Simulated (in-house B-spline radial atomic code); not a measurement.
Radial electron density of neutral americium, [Rn] 5f7 7s2. Level of theory: scalar-relativistic (X2C) SCAN, spin-polarised, spherical fractional occupations, Fermi nucleus of rms radius 5.9048 fm; calculated with an all-electron radial atomic-structure program (B-spline basis).

One-electron X2C: radii and densities carry no picture-change correction, so inner-shell <1/r> comes out high (for 1s by about 2 % at Z = 33, 5 % at 54, 10 % at 75, 30 % at 118) and <r> low.

Columns: r (bohr), 4πr²n(r) (electrons per bohr), bar.

```
0.000211    7.727 ##
0.000267    10.32 ##
0.000339     13.7 ###
 0.00043    18.01 ####
0.000546    23.53 #####
0.000693    30.49 #######
0.000879    39.14 #########
 0.00112    49.96 ############
 0.00142    62.67 ###############
  0.0018     77.4 ##################
 0.00228    93.73 ######################
 0.00289    110.9 ##########################
 0.00367    127.4 ##############################
 0.00466    140.9 #################################
 0.00592    148.7 ###################################
 0.00751    148.9 ###################################
 0.00953    141.2 #################################
  0.0121    129.2 ##############################
  0.0153      121 ############################
  0.0195    125.7 #############################
  0.0247      147 ##################################
  0.0314    175.6 #########################################
  0.0398    188.9 ############################################
  0.0505    174.4 #########################################
  0.0641    150.7 ###################################
  0.0813    153.8 ####################################
   0.103    178.5 ##########################################
   0.131    172.1 ########################################
   0.166    128.7 ##############################
   0.211    114.4 ###########################
   0.268    132.7 ###############################
    0.34    112.9 ##########################
   0.431    65.39 ###############
   0.547     45.3 ###########
   0.694    41.29 ##########
   0.881    29.65 #######
    1.12    18.58 ####
    1.42     12.5 ###
     1.8    7.554 ##
    2.29    3.508 #
     2.9     1.51 
    3.68   0.8256 
    4.67   0.4843 
    5.93   0.2108 
    7.52   0.0568 
    9.55 0.008465 
    12.1 0.0006497 
    15.4 2.093e-05
```

On this grid the curve has 4 maxima, near 0.00751, 0.0398, 0.103, 0.268 bohr.

The 7s up radial function P(r) = rR(r), positive near the nucleus:

```json
{"r (bohr)": "0.000211", "P": "0.01389"}
{"r (bohr)": "0.000339", "P": "0.01847"}
{"r (bohr)": "0.000546", "P": "0.02413"}
{"r (bohr)": "0.000879", "P": "0.03094"}
{"r (bohr)": "0.00142", "P": "0.03872"}
{"r (bohr)": "0.00228", "P": "0.04631"}
{"r (bohr)": "0.00367", "P": "0.05141"}
{"r (bohr)": "0.00592", "P": "0.04919"}
{"r (bohr)": "0.00953", "P": "0.03246"}
{"r (bohr)": "0.0153", "P": "-0.003952"}
{"r (bohr)": "0.0247", "P": "-0.05051"}
{"r (bohr)": "0.0398", "P": "-0.0614"}
{"r (bohr)": "0.0641", "P": "0.01407"}
{"r (bohr)": "0.103", "P": "0.09055"}
{"r (bohr)": "0.166", "P": "-0.02868"}
{"r (bohr)": "0.268", "P": "-0.1088"}
{"r (bohr)": "0.431", "P": "0.1415"}
{"r (bohr)": "0.694", "P": "0.02641"}
{"r (bohr)": "1.12", "P": "-0.28"}
{"r (bohr)": "1.8", "P": "0.09891"}
{"r (bohr)": "2.9", "P": "0.538"}
{"r (bohr)": "4.67", "P": "0.4577"}
{"r (bohr)": "7.52", "P": "0.14"}
{"r (bohr)": "12.1", "P": "0.01184"}
```

The calculation behind this took 0.93 s (wall time) on one thread (processor not recorded).
